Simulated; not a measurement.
Reactions of AlBH₆OSi (`OB[SiH2][AlH2]`).

Gas-phase electronic energies from the program, PBE0-D4/def2-TZVP geometries. CBS: MP2 limit from def2 TZ/QZ plus the TZ coupled-cluster correction, frozen cores. This one scheme is used for every species. Elements past krypton have def2 core potentials. For I outer-core shells are correlated without core-valence functions, which leaves a few kJ/mol of doubt a bond. One conformer a species, not always the lowest.

Problem. Order these by ΔE at CCSD(T)/CBS, lowest first. (An estimate is asked.)
A. `OB[SiH2][AlH2]` + `CI` → `C[SiH2]BO` + `[AlH2][I]`
B. `OB[SiH2][AlH2]` + `CC(C)(C)C` → `CB[SiH2][AlH2]` + tert-butanol
C. `OB[SiH2][AlH2]` + `BO` → `BOB[SiH2][AlH2]` + H₂O
D. `OB[SiH2][AlH2]` + CH₃SH → `CS[SiH2]BO` + `[AlH3]`

Solution. A (-188.8 kJ/mol), D (-39.9 kJ/mol), C (+26.6 kJ/mol), B (+155.9 kJ/mol).

Largest T1 diagnostic: 0.017, for `BOB[SiH2][AlH2]`.

Wall times of runs on species here: PBE0-D4/def2-TZVP relaxation (13 runs), 0.8 s to 2.9 min each. They ran on 2 to 4 threads of various AMD EPYC, Arm Neoverse and Intel Xeon processors (where recorded), plus one NVIDIA H100 GPU for one of the runs. Some shared hosts and GPUs; development build.
